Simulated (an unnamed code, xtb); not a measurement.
Gas-phase reaction R1 → P1 + P2, each structure at its B3LYP-D3(BJ)/def2-SVP stationary point, reached from a drawn start (curvature not checked).
R1: C5H10O4 (SMILES COC(=O)OCC(C)O), charge 0, multiplicity 1.
P1: C4H6O3 (SMILES CC1COC(=O)O1), charge 0, multiplicity 1.
P2, CH4O (SMILES CO) (charge 0, multiplicity 1):
```xyz
6

C     -0.3469     0.0038     0.0137
O      0.9207    -0.4443    -0.4008
H     -0.5100    -0.0941     1.1063
H     -1.1016    -0.6215    -0.4880
H     -0.5517     1.0573    -0.2660
H      1.5893     0.0989     0.0347
```

P less R. No zero-point or thermal terms. One arrangement of each flexible species, with no search for the lowest.

Cores are frozen in the correlated methods.

Codes used: the unnamed code with Gaussian orbitals; xtb for the GFN methods. All values are computed, each at the level named.

Problem. One of these levels gives 10.12 kcal/mol for the reaction energy. Which?
A. MP2/cc-pVDZ
B. HF/cc-pVTZ
C. HF/cc-pVDZ
D. GFN2-xTB

Solution. A, MP2/cc-pVDZ. The others give 4.53 (GFN2-xTB), 8.56 (HF/cc-pVDZ), 6.57 (HF/cc-pVTZ)
